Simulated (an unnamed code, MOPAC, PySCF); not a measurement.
Isomers of C2H5NSi. Gas-phase values, no solvent. One relaxed conformer stands for each flexible species; it need not be the lowest. Strings in code marks are SMILES.

Quantity: vertical ionisation energy (energy after one electron is removed minus that of the parent at the parent's geometry), in eV. The restricted reference of `C[SiH]=C=N` is unstable towards unrestricted orbitals.

Level 1: SVWN5/6-31G* // B3LYP-D3(BJ)/def2-TZVP (PySCF)
Level 2: minus the HOMO energy of AM1 // B3LYP-D3(BJ)/def2-TZVP (MOPAC)
Level 3: minus the HOMO energy of B3LYP-D3(BJ)/def2-TZVP (PySCF)
Level 4: HF/cc-pVTZ // B3LYP-D3(BJ)/def2-TZVP (unnamed code)

```csv
species,level 2,level 3,level 4
`C1=[SiH]CN1`,7.11,5.29,6.11
`NC#C[SiH3]`,9.17,6.40,7.83
`C[SiH]=C=N`,7.70,5.50,6.45
```

**Question.** What does level 1 give for each?

**Answer.** 
- `C1=[SiH]CN1`: 7.55
- `NC#C[SiH3]`: 8.50
- `C[SiH]=C=N`: 7.71
